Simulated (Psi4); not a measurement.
C7H8CuN, charge +1, doublet (typed; the unrestricted solution is spin-contaminated), at the geometry of the source list (the multiplicity is a formal guess), with bond 15-12 at 1.3 times its length. Base run: HF/STO-3G (Psi4).

Psi4 was given this input:
```
memory 2 GB

molecule {
1 2
  Cu   -0.15700000   -0.05940000   -0.22970000
  C    -2.08770000   -0.64720000   -0.99490000
  C    -1.12710000   -1.60180000   -1.39060000
  C    -0.17370000   -0.95050000   -2.20060000
  C    -0.54490000    0.40630000   -2.30600000
  C    -1.72780000    0.59380000   -1.56120000
  H    -2.98270000   -0.84810000   -0.42900000
  H    -1.16110000   -2.65790000   -1.17820000
  H     0.64870000   -1.42200000   -2.71350000
  H    -0.05480000    1.14980000   -2.91310000
  H    -2.29980000    1.50530000   -1.50130000
  C     2.20380000    0.85620000    3.28850000
  N     1.44550000    0.56290000    2.16050000
  C     0.81160000    0.31330000    1.21620000
  H     2.10890000    2.24252000    3.57593000
  H     3.24720000    0.59390000    3.10520000
  H     1.82920000    0.28290000    4.13840000
}

set basis sto-3g
set reference uhf

energy('scf')
print_variables()
```

The base run was repeated with changes; each row names its change, and settings that it needs were set with it.

```
change                                        ΔE vs base (mEh)  SCF cycles  basis functions               outcome
--------------------------------------------  ----------------  ----------  ---------------  --------------------
base                                                     0.000          55               66             converged
guess = core                                            -143.4          56               66  another SCF solution
scf_type = pk                                            0.336          33               66             converged
puream = true                                            0.000          55               66             converged
cholesky_tolerance = 1e-6 (with scf_type cd)             0.402          39               66             converged
basis_guess = sto-3g                                     0.000           1               66             converged
scf_type = out_of_core                                   0.336          33               66             converged
guess = sadno                                                -           -               66         not converged
guess = gwh                                                  -           -               66         not converged
scf_initial_accelerator = ediis                          0.000          41               66             converged
scf_type = disk_df                                       0.000          55               66             converged
damping_percentage = 20                                      -           -               66         not converged
scf_type = cd                                            3.489          39               66             converged
```

A guess, shift, damping, solver or small numerical setting can't move a converged solution much, so rows marked as another SCF solution ended in a different state.

Open shells are given as the SCF converged; they aren't shown to be the lowest states, and a large step between rows can be another state.
